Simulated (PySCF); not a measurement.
Structure problem from calculated spectra and properties.

Formula: CH10GeOSi2.

* 13C NMR: chemical shifts (computed TMS as zero) by class: 3.8 (1 C) ppm [GIAO B97-2/pcSseg-2]
* UV, strongest line: among the 10 lowest singlet transitions: S6 at 7.91 eV (157 nm, f = 0.250) [TDDFT wB97X-D/def2-SVPD]
* Rotational structure: rotational constants A, B, C: 2.331, 1.036, 0.783 GHz [PBE0-D3(BJ)/def2-SVP]
* XPS: Si2p3/2 107.0, Si2p3/2 107.5, C1s 290.2, O1s 537.7, Si1s 1846.9, Si1s 1847.4 eV [ΔSCF SCAN, pcX-2 on the ionised atom, pcseg-1 elsewhere, spin-free X2C, 2p3/2 from a spin–orbit splitting computed afterwards within the 2p shell]
* 1H NMR: chemical shifts (computed TMS as zero) by class: 5.53 (1 H), 4.98 (3 H), 3.45 (3 H), 0.52 (3 H) ppm [GIAO B97-2/pcSseg-2]
* Triplet: lowest triplet excitation (Tamm–Dancoff): 5.84 eV [TDA wB97X-D/def2-SVPD]
* NMR, other nuclei: isotropic shieldings of nuclei other than C and H, by class: 302 (1 O), 348 (1 Si), 394 (1 Si), 1683 (1 Ge) ppm [GIAO B97-2/pcSseg-2]

The electronic properties come from PySCF, for the isolated species, density fitting. Levels stand in brackets. Geometry: PBE0-D3(BJ)/def2-SVP, one conformer, isolated molecule. The calculation (core ionisation apart) is non-relativistic and has no spin–orbit coupling, an omission that weighs most on germanium. NMR values are class means; diastereotopic atoms form classes of their own.

Task: Propose a structure and show how it fits.

Result: Numbering: `[CH3:1][Si@@H:2]([GeH3:3])[O:4][SiH3:5]`. The one carbon: Si-methyl carbon [C1] (3.8 ppm). Hydrogen classes from least to most shielded: 1 H on an oxygen-bound silicon, Si2 (5.53 ppm), 3 H on an oxygen-bound silicon, Si5 (4.98 ppm), 3 H on a germanium bonded to Si and 3 H, Ge3 (3.45 ppm), 3 H on an Si-methyl carbon, C1 (0.52 ppm, a mean of values up to 0.7 ppm apart in this geometry). The other shieldings belong to: 302 ppm, siloxane oxygen [O4]; 348 ppm, oxygen-bound silicon [Si2]; 394 ppm, oxygen-bound silicon [Si5]; 1683 ppm, germanium bonded to Si and 3 H [Ge3]. The core levels belong to: Si2p3/2 107.0 eV, oxygen-bound silicon [Si2]; Si2p3/2 107.5 eV, oxygen-bound silicon [Si5]; C1s 290.2 eV, Si-methyl carbon [C1]; O1s 537.7 eV, siloxane oxygen [O4]; Si1s 1846.9 eV, oxygen-bound silicon [Si2]; Si1s 1847.4 eV, oxygen-bound silicon [Si5]. No core level of Ge was computed. The optimised geometry has point group C1 and is an asymmetric top. Structure: `C[Si@@H]([GeH3])O[SiH3]`. Computed isomers that give other values at the same levels: `C[SiH2][Si@H](O)[GeH3]` (13C chemical shifts (computed TMS as zero) by class: -9.7 (1 C) ppm); `C[O][GeH2][SiH2][SiH3]` (13C chemical shifts (computed TMS as zero) by class: 58.9 (1 C) ppm); `CO[Si@H]([SiH3])[GeH3]` (13C chemical shifts (computed TMS as zero) by class: 57.3 (1 C) ppm). The assignments are read from this structure; whether some other isomer fits the data as well wasn't checked. The mirror image fits equally. NMR values of atoms bound to Ge lack the spin–orbit term that these neighbours bring.

Conformer computed: `[CH3:1][Si@@H:2]([GeH3:3])[O:4][SiH3:5]`: C1–Si2–O4–Si5 -96°.

Run times: 7 timed runs behind this (inputs of 15 atoms) needed 47 s to 2.5 min of wall time each (median 84 s), on one thread of Arm Neoverse N1 or Arm Neoverse V1. For example: PBE0-D3(BJ)/def2-SVP geometry optimisation, 84 s; B97-2/pcSseg-2 NMR shielding (4 runs), 74 s to 2.5 min each; TDDFT wB97X-D/def2-SVPD, 2 min. Each time covers all that its run computed. The hosts were shared, so the times are rough.
